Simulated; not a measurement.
Program: an electronic-structure code.

Input file:

```yaml
crystal:
  periodic: [false, false, false]
  atoms:
    - { symbol: C, position_ang: [-0.247957, -0.810033, -0.206823] }
    - { symbol: Ge, position_ang: [0.39582, 0.825394, 0.662055] }
    - { symbol: H, position_ang: [-1.152202, -1.16787, 0.285521] }
    - { symbol: H, position_ang: [0.513382, -1.588397, -0.159052] }
    - { symbol: H, position_ang: [-0.476313, -0.603661, -1.255305] }
    - { symbol: H, position_ang: [-0.673024, 1.941859, 0.618964] }
    - { symbol: H, position_ang: [1.701494, 1.334808, 0.00894] }
magnetization:
  spin_polarized: true
  initial_magnetization: 1
basis:
  gaussian: { orbitals: def2-TZVP }
hamiltonian:
  xc: pbe0
neb:
  order_check: false
  images: 2
  f_tol: 0.05
  max_iterations: 8
  climbing: false
  final_atoms:
    - { symbol: C, position_ang: [-0.23896446, -0.78412747, -0.29809493] }
    - { symbol: Ge, position_ang: [0.46836308, 1.02929435, -0.06527497] }
    - { symbol: H, position_ang: [-0.67693126, -1.13202247, 0.64063468] }
    - { symbol: H, position_ang: [0.5601792, -1.46665663, -0.58706344] }
    - { symbol: H, position_ang: [-1.00903994, -0.79358672, -1.06933615] }
    - { symbol: H, position_ang: [-0.64519577, 2.01887467, 0.34868578] }
    - { symbol: H, position_ang: [1.60278916, 1.06032426, 0.98474904] }
  initial_path:
    images:
      - { positions_ang: [[-0.247957, -0.810033, -0.206823], [0.39582, 0.825394, 0.662055], [-1.152202, -1.16787, 0.285521], [0.513382, -1.588397, -0.159052], [-0.476313, -0.603661, -1.255305], [-0.673024, 1.941859, 0.618964], [1.701494, 1.334808, 0.00894]] }
      - { positions_ang: [[-0.23069406, -0.81040182, -0.22448814], [0.35903872, 0.92852699, 0.43430809], [-1.17058277, -1.10570704, 0.33075143], [0.5822367, -1.52718175, -0.14004489], [-0.53759668, -0.69335211, -1.30763563], [-0.7713162, 1.91056953, 0.75414555], [1.83011429, 1.2296462, 0.10726359]] }
      - { positions_ang: [[-0.22769654, -0.80176664, -0.25491211], [0.38321974, 0.99649378, 0.19186476], [-1.01215919, -1.09375787, 0.44912265], [0.59783577, -1.48660163, -0.28271537], [-0.71517233, -0.75666068, -1.24564602], [-0.76204012, 1.93624142, 0.66405281], [1.79721267, 1.13815162, 0.43253327]] }
      - { positions_ang: [[-0.23896446, -0.78412747, -0.29809493], [0.46836308, 1.02929435, -0.06527497], [-0.67693126, -1.13202247, 0.64063468], [0.5601792, -1.46665663, -0.58706344], [-1.00903994, -0.79358672, -1.06933615], [-0.64519577, 2.01887467, 0.34868578], [1.60278916, 1.06032426, 0.98474904]] }
  spring: -5.0
```

Launched with:

```bash
$ dft run input.yaml --threads 2 --pin off --max-ram 3072MiB --backend cpu --events-out ev --progress --plain --runs-dir out
```

Problem. What happens when this is run?

Solution. The input was rejected before any iteration.

```
Error: invalid value for `neb.spring`: must be finite and > 0; got -5 eV/Å²
```

The PBE0/def2-TZVP path search behind this (7 atoms in its input) lasted 0.03 s of wall time on 2 threads of Arm Neoverse V1. The host was shared with other jobs. The program was a development build.
